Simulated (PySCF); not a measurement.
PySCF was given this input:
```python
from pyscf import gto, scf, dft

mol = gto.Mole()
mol.atom = '''
    C     2.43694489    0.24599991   -0.30426020
    O     1.06787947   -0.08317539   -0.64892013
    C     0.16072946    0.05039659    0.22502077
    O     0.02269955    0.43192784    1.31309479
    O    -1.12461938   -0.52962628   -0.47798922
    C    -2.39987934   -0.12212054    0.07904401
    H     2.48704734    0.74439182    0.66264644
    H     3.00498991   -0.68377977   -0.28605786
    H     2.81161543    0.89415888   -1.09506298
    H    -1.09425565   -0.43677101   -1.45286690
    H    -2.29199082   -0.10407468    1.16376236
    H    -2.69757343    0.86286503   -0.27868014
    H    -3.13428009   -0.87545531   -0.20205209
'''
mol.basis = 'sto-3g'
mol.charge = 1
mol.verbose = 4
mol.build()

mf = dft.RKS(mol)
mf.xc = 'lda,vwn'
mf.kernel()
```

**Question.** Predict the Mulliken (on the basis functions themselves) charges in atom order from PySCF with SVWN5/STO-3G.

**Answer.** C1 -0.18, O2 -0.11, C3 0.34, O4 -0.10, O5 -0.12, C6 -0.19, H7 0.16, H8 0.17, H9 0.17, H10 0.35, H11 0.18, H12 0.16, H13 0.17

**Question.** Estimate the nuclear repulsion energy that SVWN5/STO-3G returns for this input.

**Answer.** 258.3735 Eh

**Question.** What number of basis functions does SVWN5/STO-3G give?

**Answer.** 37

**Question.** Predict the total energy from SVWN5/STO-3G.

**Answer.** -336.6832 Eh

**Question.** Give the HOMO-LUMO gap at the level SVWN5/STO-3G.

**Answer.** 6.86 eV

**Question.** Predict the HOMO energy from SVWN5/STO-3G.

**Answer.** -10.87 eV
